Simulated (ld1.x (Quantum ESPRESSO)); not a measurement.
## Pseudopotential generation for rhodium: PAW, PBE, scalar-relativistic.

```
Element                 : rhodium
Generator               : ld1.x (Quantum ESPRESSO) 7.5
Type                    : PAW
Functional              : PBE
Relativity              : scalar-relativistic
Frozen core             : [Kr]
Valence charge          : 9
Reference configuration : 4d6 5s0 5p0 (charge +3)
Partial waves           : 5s (bound, empty): rcut 1.35, rcutus 1.85 bohr; 5s channel at 1.6 Ry: rcut 1.35, rcutus 1.85 bohr; 5p (bound, empty): rcut 2.05, rcutus 2.70 bohr; 5p channel at -1 Ry: rcut 2.05, rcutus 2.70 bohr; 4d (bound): rcut 1.10, rcutus 1.20 bohr; 4d channel at -1.95 Ry: rcut 1.10, rcutus 1.20 bohr; 4f channel at -0.2 Ry: rcut 1.75, rcutus 2.10 bohr; 4f channel at 2.5 Ry: rcut 1.75, rcutus 2.10 bohr
Local potential         : all-electron potential smoothed inside 1.30 bohr (lloc = -2)
Core correction         : Bessel-smoothed model core inside 1.05 bohr
Augmentation charge     : PSQ, inside the norm-conserving radii
```

Question: Does the generator finish with these settings?

Answer: Yes, a potential is produced.

Question: Estimate the cutoffs (Ry, on a coarse ladder) from which the occupation-weighted sum of valence levels, in a spherical-Bessel basis at the reference potential, stays within 10 and 1 mRy of its value at 400 Ry.

Answer: 70 Ry and 120 Ry.

Question: Does the potential have ghost states?

Answer: Ghost state, extra bound levels that the all-electron valence spectrum of the same l lacks: s at -184.2 eV. A true bound ghost makes a file unfit for plane-wave use. The logarithmic derivative shows an extra or strongly shifted pseudo pole above the reference energy (p near -0.27 Ry).

Question: Is the overlap operator S = 1 + Σ q|β⟩⟨β| positive definite (Bessel basis up to 400 Ry)?

Answer: Barely: its lowest eigenvalue is 0.010 (s channel).

Its largest configuration-test error is -352 meV (4d8 5s0 5p0). 4 of 7 tests not solved or not reliable. Not counted: 4d7 5s1 5p1 (solver errors, printed error -8.9 eV); 4d7 5s1 5p0 (solver errors, printed error -3.8 eV); 4d8 5s1 5p0 (solver errors, printed error -3.5 eV); 1 more.

Time and hardware: the calculation behind this took 4 s (wall time) on one thread (processor not recorded).
